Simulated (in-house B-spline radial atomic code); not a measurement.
Configurations of No7+, with energies counted from [Rn] (5f5/2)6 (5f7/2)3. Level of theory: Dirac-Hartree-Fock, average of each configuration as written, Fermi nucleus of rms radius 5.89892 fm; calculated with a B-spline radial code for spherical atoms. Energies include first-order Breit, QED and recoil terms.

Occupations are held fixed; configurations that lie above the ionisation limit could autoionise.

```csv
configuration,E - E(ref) (eV),highest orbital,its <r> (bohr)
[Rn] (5f5/2)4 (5f7/2)5,7.2382,6p3/2,1.405
[Rn] (5f5/2)3 (5f7/2)6,9.6998,6p3/2,1.404
[Rn] (5f5/2)6 (5f7/2)2 (6f5/2)1,68.06,6f5/2,2.552
[Rn] (5f5/2)6 (5f7/2)2 (9d3/2)1,97.039,9d3/2,7.329
[Rn] (5f7/2)8 (7f7/2)1,101.36,7f7/2,4.395
[Rn] (5f7/2)8 10s1,112.83,10s1/2,7.929
[Xe] (4f5/2)6 (4f7/2)7 5d10 (5f5/2)1 (5f7/2)8 6s2 6p6 (7d3/2)1,720.5,7d3/2,3.241
```

(1) Order these further configurations by energy, lowest first.
A. [Rn] (5f7/2)8 (7g9/2)1
B. [Xe] 4f14 (5d3/2)3 (5d5/2)6 (5f5/2)1 (5f7/2)8 6s2 6p6 8s1
C. [Xe] 4f14 (5d3/2)4 (5d5/2)5 (5f5/2)1 (5f7/2)8 6s2 6p6 (6g9/2)1
D. [Rn] (5f5/2)2 (5f7/2)6 (8p3/2)1
E. [Xe] (4f5/2)5 (4f7/2)8 5d10 (5f5/2)6 (5f7/2)3 6s2 6p6 (8p1/2)1

(2) How far above the reference does [Rn] (5f5/2)1 (5f7/2)8 lie?

(3) How far above the reference does [Xe] 4f14 5d10 (5f5/2)3 (5f7/2)6 6s2 (6p1/2)2 (6p3/2)3 (7g7/2)1 lie?

(4) How far above the reference does [Rn] (5f5/2)2 (5f7/2)7 lie?

Answers

(1) D (94.917 eV), A (114.44 eV), B (251.16 eV), C (260.95 eV), E (734.15 eV).

(2) 12.303 eV; its least bound orbital is 6p3/2 with <r> = 1.402 bohr.

(3) 111.57 eV; its least bound orbital is 7g7/2 with <r> = 7.261 bohr.

(4) 11.388 eV; its least bound orbital is 6p3/2 with <r> = 1.403 bohr.

Timing: 16 timed runs behind this took 1.6 to 1.9 s of wall time each (median 1.8 s), on one thread (processor not recorded).
